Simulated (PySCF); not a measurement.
In(Me)(Vi)(NMe2), SMILES C=[CH][In]([CH3])[N](C)C, GFN2-xTB optimised geometry.

```
19

In    -0.85     0.72     0.00
C     -1.98     2.70     0.00
H     -2.96     2.57    -0.44
H     -1.41     3.42    -0.58
H     -2.08     3.06     1.02
C     -1.63    -1.38    -0.03
C     -0.76    -2.38    -0.07
H     -2.69    -1.57    -0.02
H     -1.07    -3.42    -0.09
H      0.30    -2.20    -0.08
N      1.32     0.72     0.00
C      1.88     1.19     1.25
C      1.87     1.46    -1.11
H      2.96     1.03     1.25
H      1.70     2.26     1.43
H      1.44     0.61     2.07
H      1.68     2.55    -1.04
H      2.95     1.32    -1.15
H      1.43     1.09    -2.04
```

Density from PySCF with PBE0/def2-SVP, def2 effective core potentials past Kr at that geometry. The core electrons that the potentials of In replace are not part of the density.

Minimum of the electron density along straight lines between bonded atoms, close to the bond critical point (lines longer than 1.1 times the sum of covalent radii, or with two minima, are not listed):

```csv
bond,length / Å,ρ at the minimum / e bohr⁻³,∇²ρ there / e bohr⁻⁵,position (fraction from the first atom)
In1–C2,2.278,0.079,0.13,0.50
C2–H3,1.088,0.272,-0.98,0.63
C2–H4,1.089,0.271,-0.97,0.63
C2–H5,1.089,0.270,-0.97,0.63
In1–C6,2.238,0.083,0.16,0.50
C6–C7,1.321,0.346,-0.94,0.50
C6–H8,1.086,0.276,-1.02,0.63
C7–H9,1.086,0.278,-1.05,0.63
C7–H10,1.083,0.283,-1.09,0.64
In1–N11,2.172,0.084,0.30,0.51
N11–C12,1.444,0.277,-0.77,0.60
N11–C13,1.444,0.278,-0.78,0.60
C12–H14,1.097,0.274,-0.99,0.62
C12–H15,1.105,0.269,-0.95,0.62
C12–H16,1.094,0.275,-1.00,0.62
C13–H17,1.105,0.269,-0.95,0.62
C13–H18,1.097,0.274,-0.99,0.62
C13–H19,1.094,0.275,-1.00,0.62
```
